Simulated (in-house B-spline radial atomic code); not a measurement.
Binding energies in At V (At4+)

NIST's tabulated ground configuration is [Xe] 4f14 5d10 6s2 6p1; each binding energy is the energy of the ion with one electron taken from that subshell, relaxed, less that of the parent. Computed with a B-spline radial code for spherical atoms: Dirac-Hartree-Fock, average of configuration, Fermi nucleus of rms radius 5.53912 fm. Energies include first-order Breit, QED and recoil terms.

```
subshell  X-ray name  binding energy (eV)  -ε (eV)  relaxation (eV)
      1s           K              95772.3  96427.4             96.3
      2s          L1              17540.5  17671.6             57.1
      3s          M1               4372.3   4419.1             31.4
   3d3/2          M4               2955.9   2995.1             33.6
   3d5/2          M5               2834.8   2871.2             32.7
      4s          N1                 1098   1114.6             13.0
   4d3/2          N4                583.6    596.0             11.6
   4d5/2          N5                556.2    567.7             11.2
   4f5/2          N6                258.1    269.3             11.5
   4f7/2          N7                251.8    262.6             11.3
      5s          O1                250.7    254.9              3.5
   5d3/2          O4                91.81    93.84             2.02
   5d5/2          O5                87.86    89.68             1.86
      6s          P1                61.36    61.85             0.38
      6p           -                46.79    47.03             0.19
```

Relaxation = -ε minus the binding energy without Breit, QED and recoil terms.

Emission lines follow as differences of binding energies, with λ = 12398.42 eV·Å / E:

```csv
line,holes,energy (eV),wavelength (Å)
M5-N7,3d5/2 → 4f7/2,2583.0,4.8
M4-N6,3d3/2 → 4f5/2,2697.8,4.5958
```

Question: What does it cost to remove both a 6s and a 6p electron?

Answer: 118.63 eV, which is 10.48 eV more than the two single binding energies together.

Question: What does it cost to remove both a 3d5/2 and a 4d3/2 electron?

Answer: 3463.2 eV, which is 44.73 eV more than the two single binding energies together.

Question: What does it cost to remove both a 4f5/2 and a 6s electron?

Answer: 334.3 eV, which is 14.87 eV more than the two single binding energies together.

Cost: 37 timed runs behind this took 1.4 to 1.9 s of wall time each (median 1.6 s), on one thread (processor not recorded).
